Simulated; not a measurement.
A nudged elastic band was laid between two geometries of CH$_{4}$BFN (8 atoms, charge 1, multiplicity 1).

Level of theory: RKS PBE-D4/def2-SVP.

| Item | Value |
| --- | --- |
| movable images | 7 |
| climbing image | yes |
| spring | 5.0 eV/Å² |
| optimiser | quadratic models (default) |
| start path | IDPP |
| force threshold | 0.05 eV/Å |
| iteration limit | 60 |
| end points | relaxed |

Initial state:

```xyz
8
Properties=species:S:1:pos:R:3
C 0.663 0.955 -0.418
N 0.424 -0.156 0.200
B -0.953 -0.819 0.264
F -0.984 -1.930 0.931
H 1.680 1.388 -0.431
H -0.166 1.472 -0.937
H 1.215 -0.625 0.680
H -1.880 -0.284 -0.289
```

Final state:

```xyz
8
Properties=species:S:1:pos:R:3
C 0.683 0.935 -0.403
N 0.434 -0.174 0.214
B -0.947 -0.847 0.284
F -1.889 -0.206 -0.341
H 1.703 1.362 -0.412
H -0.143 1.454 -0.925
H 1.221 -0.644 0.696
H -1.063 -1.880 0.887
```

(1) Which bonds break or form, and what moves?

(2) Give the energies along the band, and the barrier.

(3) What is the geometry of the highest image?

(4) What are the harmonic wavenumbers there?

The band took 6 iterations and about 60 core-seconds.

Answers

(1) No bond is made or broken. The dihedral C1–N2–B3–F4 goes from 180 to 0°.

(2) The run converged. The highest image is number 4 of 0 to 8, 0.258 eV above the first end and 0.228 eV above the last; the last end lies 0.030 eV above the first. A vibrational analysis at the climbing image gives one clearly imaginary mode, 174i cm⁻¹: a first-order saddle point. Limits of this set-up: the dipole of an ion depends on the origin.

```
image  path coordinate (Å)  energy (eV)  dihedral C1–N2–B3–F4 (°)
    0                 0.00        0.000                       180
    1                 0.50        0.037                       156
    2                 1.00        0.128                       134
    3                 1.51        0.220                       113
    4                 2.01        0.258                        92
    5                 2.52        0.219                        69
    6                 3.03        0.132                        47
    7                 3.55        0.057                        24
    8                 4.06        0.030                         0
```

(3) 
```xyz
8
Properties=species:S:1:pos:R:3:forces:R:3
C 0.846 0.643 -0.653 0.00 0.00 0.01
N 0.326 0.029 0.354 0.00 0.01 -0.02
B -1.076 -0.626 0.414 -0.01 0.01 0.01
F -1.106 -1.879 0.084 0.01 -0.01 0.00
H 1.857 1.083 -0.584 0.00 0.00 0.00
H 0.277 0.736 -1.597 0.00 0.00 0.00
H 0.897 -0.021 1.219 0.00 0.00 0.00
H -2.021 0.034 0.764 0.00 0.00 0.00
```

(4) 174i, 254, 333, 577, 805, 865, 1007, 1046, 1095, 1111, 1367, 1400, 1436, 1677, 2671, 3064, 3189, 3362 cm⁻¹.

Time of the run: 56 s on 1 thread of Intel(R) Xeon(R) Platinum 8488C (Sapphire Rapids), with other jobs on the host, peak memory 0.15 GiB.
